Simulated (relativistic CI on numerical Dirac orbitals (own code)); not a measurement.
Inner-shell lines of Cu I

These numbers are calculated, not measured: Dirac-Coulomb-Breit CI, orbitals from a KLI potential per configuration, model QED, unscaled Slater integrals (own radial code, finite nucleus).

Configurations in the expansion (outside the closed core 1s2 2p6 3s2 3p6 3d10): 2s2 4s, 2s 4s 4p, 2s 4s 5p, 2s 4p2, 2s 4p 5p, 2s2 4p. Levels of other configurations are missing.

The table holds the strongest lines. The upper levels have an inner-shell vacancy. Auger decay, open to those above the ionisation limit, is not computed, and radiative decays to configurations outside the model are missing too. Absolute energies can be off by a few tenths of a per cent, and with unscaled integrals term splittings come out 10 to 25 % too wide, so close lines can change order. LS names give the leading component, which can be well under half, for lower levels too. Brackets number the levels in order of energy.

```csv
λ (Å),Upper,Lower,A (s⁻¹),gA (s⁻¹)
11.2573,2s 4s 4p 2P°_1/2 [7],2s2 4s 2S_1/2 [1],1.50e+11,2.99e+11
11.2569,2s 4s 4p 2P°_3/2 [8],2s2 4s 2S_1/2 [1],1.46e+11,5.85e+11
11.2364,2s 4p2 4P_1/2 [18],2s2 4p 2P°_1/2 [2],4.26e+09,8.52e+09
11.2363,2s 4p2 4P_3/2 [19],2s2 4p 2P°_3/2 [3],6.34e+09,2.54e+10
11.2358,2s 4p2 2P_1/2 [21],2s2 4p 2P°_3/2 [3],1.06e+11,2.11e+11
11.2356,2s 4p2 2P_1/2 [21],2s2 4p 2P°_1/2 [2],2.11e+11,4.21e+11
11.2354,2s 4p2 2P_3/2 [22],2s2 4p 2P°_3/2 [3],2.55e+11,1.02e+12
11.2352,2s 4s 4p 2P°_3/2 [10],2s2 4s 2S_1/2 [1],1.59e+09,6.35e+09
11.2352,2s 4p2 2P_3/2 [22],2s2 4p 2P°_1/2 [2],5.52e+10,2.21e+11
11.2283,2s 4p2 2D_5/2 [23],2s2 4p 2P°_3/2 [3],1.04e+11,6.27e+11
11.2283,2s 4p2 2D_3/2 [24],2s2 4p 2P°_3/2 [3],1.98e+10,7.92e+10
11.2281,2s 4p2 2D_3/2 [24],2s2 4p 2P°_1/2 [2],7.84e+10,3.14e+11
11.2244,2s 4s 5p 2P°_1/2 [14],2s2 4s 2S_1/2 [1],1.89e+10,3.78e+10
11.2244,2s 4s 5p 2P°_3/2 [15],2s2 4s 2S_1/2 [1],1.94e+10,7.75e+10
11.2187,2s 4s 5p 2P°_1/2 [16],2s2 4s 2S_1/2 [1],7.84e+09,1.57e+10
11.2187,2s 4s 5p 2P°_3/2 [17],2s2 4s 2S_1/2 [1],8.46e+09,3.38e+10
11.2176,2s 4p2 2S_1/2 [25],2s2 4p 2P°_3/2 [3],6.18e+10,1.24e+11
11.2175,2s 4p2 2S_1/2 [25],2s2 4p 2P°_1/2 [2],2.90e+10,5.80e+10
11.2061,2s 4p 5p 2P_3/2 [27],2s2 4p 2P°_3/2 [3],2.79e+09,1.11e+10
11.206,2s 4p 5p 2P_1/2 [26],2s2 4p 2P°_1/2 [2],4.54e+09,9.08e+09
11.206,2s 4p 5p 2P_3/2 [27],2s2 4p 2P°_1/2 [2],3.07e+09,1.23e+10
11.2055,2s 4p 5p 4D_3/2 [29],2s2 4p 2P°_3/2 [3],9.86e+08,3.94e+09
11.2051,2s 4p 5p 2D_3/2 [31],2s2 4p 2P°_3/2 [3],3.01e+09,1.20e+10
11.2049,2s 4p 5p 2D_3/2 [31],2s2 4p 2P°_1/2 [2],1.36e+10,5.43e+10
11.2045,2s 4p 5p 2D_5/2 [33],2s2 4p 2P°_3/2 [3],1.50e+10,8.99e+10
11.2036,2s 4p 5p 2S_1/2 [37],2s2 4p 2P°_3/2 [3],2.65e+09,5.30e+09
11.2034,2s 4p 5p 2S_1/2 [37],2s2 4p 2P°_1/2 [2],1.09e+10,2.18e+10
11.2032,2s 4p 5p 2P_1/2 [39],2s2 4p 2P°_3/2 [3],1.18e+10,2.36e+10
11.2031,2s 4p 5p 2P_3/2 [40],2s2 4p 2P°_3/2 [3],8.11e+09,3.24e+10
11.2029,2s 4p 5p 2P_3/2 [40],2s2 4p 2P°_1/2 [2],1.38e+09,5.52e+09
11.2018,2s 4p 5p 2D_5/2 [41],2s2 4p 2P°_3/2 [3],5.82e+09,3.49e+10
11.2017,2s 4p 5p 2D_3/2 [42],2s2 4p 2P°_3/2 [3],1.27e+09,5.07e+09
11.2015,2s 4p 5p 2D_3/2 [42],2s2 4p 2P°_1/2 [2],2.94e+09,1.17e+10
11.1983,2s 4p 5p 2S_1/2 [43],2s2 4p 2P°_3/2 [3],1.22e+10,2.44e+10
11.1981,2s 4p 5p 2S_1/2 [43],2s2 4p 2P°_1/2 [2],5.83e+09,1.17e+10
```

Time and hardware: the run behind this needed 0.39 s (wall time) on one thread (processor not recorded).
